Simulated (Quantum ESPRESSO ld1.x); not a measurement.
The mendelevium ion Md+, 100 electrons, occupied as [Rn] 5f12 6d1 7p1 (not the ground configuration). Calculated with ld1.x of Quantum ESPRESSO 7.5: scalar-relativistic Kohn-Sham, LDA (Slater exchange, Perdew-Zunger correlation), spin-polarised, spherical densities, point nucleus; open shells are filled with parallel spins first.

Normalised radial functions P(r) = r R(r), r in bohr:

```
   r/bohr * 6s down, o 6d up (the largest magnitude, 1.1, reaches the edge; | marks zero, & curves that meet)
0.0006898                             o *
0.0008095                             o *
0.0009576                             o *
 0.001124                             o *
 0.001329                             o  *
  0.00156                             o  *
 0.001845                             o  *
 0.002165                             o  *
 0.002562                             o   *
 0.003006                             o   *
 0.003556                             o   *
 0.004173                             o   *
 0.004897                             o   *
 0.005793                             o  *
 0.006798                             o  *
 0.008042                             o  *
 0.009437                             o *
  0.01116                             o*
   0.0131                             &
   0.0155                            *o
  0.01819                          *  o
  0.02151                         *   |o
  0.02525                        *    |o
  0.02986                        *    |o
  0.03505                        *    | o
  0.04113                         *   | o
  0.04865                           * | o
  0.05709                             |* o
  0.06753                             |  o*
  0.07925                             |  o   *
  0.09375                             |  o    *
     0.11                             | o   *
   0.1301                             o *
   0.1527                          * o|
   0.1807                     *    o  |
    0.212                  *      o   |
   0.2488                    *    o   |
   0.2943                          o* |
   0.3454                            o|      *
   0.4086                             |  o          *
   0.4794                             |    o         *
   0.5672                             |      o *
   0.6656                           * |     o
   0.7873              *              |  o
   0.9239      *                     o|
    1.093  *                    o     |
    1.283    *             o          |
    1.517         *     o             |
     1.78             o  *            |
    2.089             o       *       |
    2.472              o          *   |
      2.9               o           * |
    3.431                  o         *|
    4.026                     o       *
    4.763                       o     *
    5.589                         o   *
    6.612                           o *
    7.759                            o*
    9.179                             &
    10.77                             &
    12.74                             &
    14.95                             &
```

6s down: eigenvalue -74.662 eV, 5 radial nodes at r = 0.0128, 0.0541, 0.140, 0.305, 0.648 bohr, <r> = 1.22 bohr, 90 % of the charge inside 1.73 bohr. 6d up: eigenvalue -9.503 eV, 3 radial nodes at r = 0.136, 0.356, 0.887 bohr, <r> = 2.64 bohr, 90 % of the charge inside 4.12 bohr.

Time and hardware: the calculation behind this needed 1.1 s (wall time) on one thread (processor not recorded).
